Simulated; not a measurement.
Rn, 86 electrons, occupied as [Hg] 6p5 6f1 (not the ground configuration). Calculated with a radial shooting solver on a logarithmic mesh with Libxc functionals: Dirac Kohn-Sham, PBE, spin-unpolarised, spherical densities, point nucleus; open shells fill j = l - 1/2 first.

Normalised radial functions P(r) = r R(r) (large component), r in bohr:

| r | 5d5/2 |
|---|---|
| 0.0008483 | 0.0000 |
| 0.001028 | 0.0000 |
| 0.001246 | 0.0000 |
| 0.001497 | 0.0000 |
| 0.001814 | 0.0001 |
| 0.002198 | 0.0001 |
| 0.002642 | 0.0002 |
| 0.003201 | 0.0003 |
| 0.003879 | 0.0005 |
| 0.004662 | 0.0008 |
| 0.005649 | 0.0013 |
| 0.006845 | 0.0022 |
| 0.008228 | 0.0036 |
| 0.00997 | 0.0061 |
| 0.01208 | 0.0100 |
| 0.01452 | 0.0161 |
| 0.01759 | 0.0259 |
| 0.02132 | 0.0410 |
| 0.02562 | 0.0625 |
| 0.03105 | 0.0945 |
| 0.03762 | 0.1384 |
| 0.04522 | 0.1923 |
| 0.05479 | 0.2585 |
| 0.06639 | 0.3270 |
| 0.0798 | 0.3804 |
| 0.09669 | 0.4004 |
| 0.1172 | 0.3565 |
| 0.1408 | 0.2341 |
| 0.1706 | 0.0225 |
| 0.2068 | -0.2386 |
| 0.2485 | -0.4644 |
| 0.3011 | -0.5802 |
| 0.3649 | -0.4973 |
| 0.4386 | -0.2187 |
| 0.5314 | 0.2129 |
| 0.6439 | 0.6601 |
| 0.774 | 0.9750 |
| 0.9378 | 1.0991 |
| 1.136 | 1.0123 |
| 1.366 | 0.7985 |
| 1.655 | 0.5348 |
| 2.005 | 0.3059 |
| 2.41 | 0.1526 |
| 2.921 | 0.0611 |
| 3.539 | 0.0195 |
| 4.254 | 0.0051 |
| 5.154 | 0.0009 |
| 6.245 | 0.0001 |
| 7.507 | 0.0000 |
| 9.096 | 0.0000 |
| 11.02 | 0.0000 |
| 13.25 | 0.0000 |
| 16.05 | 0.0000 |
| 19.45 | 0.0000 |
| 23.38 | 0.0000 |
| 28.33 | 0.0000 |
| 34.32 | 0.0000 |
| 41.26 | 0.0000 |
| 49.99 | 0.0000 |
| 60.57 | 0.0000 |
| 72.8 | 0.0000 |
| 88.22 | 0.0000 |

5d5/2: eigenvalue -52.046 eV, 2 radial nodes at r = 0.174, 0.486 bohr, <r> = 1.09 bohr, 90 % of the charge inside 1.62 bohr.

The run behind this took 0.29 s of wall time on one thread (processor not recorded).
